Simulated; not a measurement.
`C[Si](C)(F)[AlH2]` and `C[Si](C)(F)F` differ in one atom or group.

PBE0-D4/def2-TZVP geometries, multiplicity 1.

```
                                        property  `C[Si](C)(F)[AlH2]`
size of the dipole moment (B3LYP/def2-TZVPP) / D                 1.72
            HOMO–LUMO gap (PBE0/def2-TZVPP) / eV                 5.01
               LUMO energy (PBE/def2-TZVPP) / eV                -2.84
             LUMO energy (B3LYP/def2-TZVPP) / eV                -2.27
           LUMO energy (ωB97M-V/def2-TZVPP) / eV                -0.45
               HOMO energy (PBE/def2-TZVPP) / eV                -5.97
```

Q: Give the same properties after the change, and the shifts. (Estimate.)

A: Computed: 
| property | `C[Si](C)(F)F` | shift |
| --- | --- | --- |
| size of the dipole moment (B3LYP/def2-TZVPP) / D | 2.32 | 0.60 |
| HOMO–LUMO gap (PBE0/def2-TZVPP) / eV | 9.93 | 4.92 |
| LUMO energy (PBE/def2-TZVPP) / eV | 0.17 | 3.01 |
| LUMO energy (B3LYP/def2-TZVPP) / eV | 0.59 | 2.86 |
| LUMO energy (ωB97M-V/def2-TZVPP) / eV | 2.34 | 2.79 |
| HOMO energy (PBE/def2-TZVPP) / eV | -7.54 | -1.57 |

With PBE0 the HOMO falls by 1.89 eV and the LUMO rises by 3.02 eV, so the gap widens by about 4.91 eV. PBE moves the HOMO by -1.57 eV and ωB97M-V by -2.14 eV. Dipoles are sizes alone; their direction can turn.

B3LYP here is the variant with VWN-RPA as its local correlation; programs differ in this.

Positive LUMOs are unbound, so they and the gaps depend on the basis.

Wall times of runs on species here (11 to 13 atoms): PBE0-D4/def2-TZVPP single point (2 runs), 2.6 to 6.5 s each; B97M-V/def2-TZVPP single point (2 runs), 8 to 10 s each; wB97M-V/def2-TZVPP single point (2 runs), 10 to 25 s each; PBE0-D4/def2-TZVP relaxation (2 runs), 18 to 49 s each; PBE0-D4/def2-TZVP vibrational analysis (2 runs), 2 to 2.8 min each. They ran on 4 threads of Arm Neoverse N1 or Arm Neoverse V2 (where recorded). Some hosts were shared, and the program was a development build.
